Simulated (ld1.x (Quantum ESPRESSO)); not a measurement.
# LDA (PZ) TM dataset for Ir (Z = 77), fully relativistic all-electron reference.

The input file (ld1.x (Quantum ESPRESSO) 7.5):

```
&input
   title='Ir', zed=77., rel=2, dft='PZ', iswitch=3,
   config='[Xe] 4f14 5d7 5f-2 6s2 6p0', rel_dist='average',
   nld=7, rlderiv=2.55, eminld=-9.0, emaxld=5.0, deld=0.04
 /
 &inputp
   pseudotype=2, tm=.true., lloc=2,
   nlcc=.true., new_core_ps=.true., rcore=0.65,
   file_pseudopw='Ir.UPF', file_wfcaegen='ae.wfc', file_wfcncgen='nc.wfc', file_beta='beta', file_chi='chi'
 /
4
5S  1  0   2.00   0.00  1.25  1.25  0.0
5P  2  1   6.00   0.00  1.55  1.55  0.0
5F  4  3  -2.00   0.25  2.15  2.15  0.0
5D  3  2   7.00   0.00  2.35  2.35  0.0
 &test
   configts(1)='5s2 5p6 5d7 6s2 6p0'
 /
```

Command:

```bash
ld1.x < Ir.in > Ir.out
```

The program printed (shortened: banner, matrices, multipoles, cross overlaps and the repeated all-electron block are left out):

```
[... start of the log left out ...]
     Wfc 5P LC norm =  0.99955749 SC norm =  0.00044249 missing  0.00000003

     Wfc 5P LC norm =  0.99962547 SC norm =  0.00037436 missing  0.00000017

      Wfc   5S  rcut= 1.260  Using Troullier-Martins method

      Wfc   5P  rcut= 1.539  Using Troullier-Martins method

      Wfc   5P  rcut= 1.539  Using Troullier-Martins method

      Wfc   5F  rcut= 2.130  Using Troullier-Martins method

      Wfc   5F  rcut= 2.130  Using Troullier-Martins method

       Warning: n=2, l=0 expected 1 nodes, found 2
       Setting wfc to zero for this iteration
       (This warning will only be printed once per wavefunction)

     ------------------- End of pseudopotential generation -------------------

     Computing logarithmic derivative in   2.55350

       Warning: n=1, l=0 expected 0 nodes, found 1
       Setting wfc to zero for this iteration
       (This warning will only be printed once per wavefunction)

       Warning: n=2, l=1 expected 0 nodes, found 1
       Setting wfc to zero for this iteration
       (This warning will only be printed once per wavefunction)

 %%%%%%%%%%%%%%%%%%%%%%%%%%%%%%%%%%%%%%%%%%%%%%%%%%%%%%%%%%%%%%%%%%%%%%%%%%%%%%
     Error in routine run_pseudo (1):
     Errors in PS-KS equation
 %%%%%%%%%%%%%%%%%%%%%%%%%%%%%%%%%%%%%%%%%%%%%%%%%%%%%%%%%%%%%%%%%%%%%%%%%%%%%%

     stopping ...
```

The run stopped because the pseudo-atom solver did not find the valence states with the expected number of nodes, which is the usual sign of a ghost state.

The run took about 1.2 s on one core of a shared server CPU.
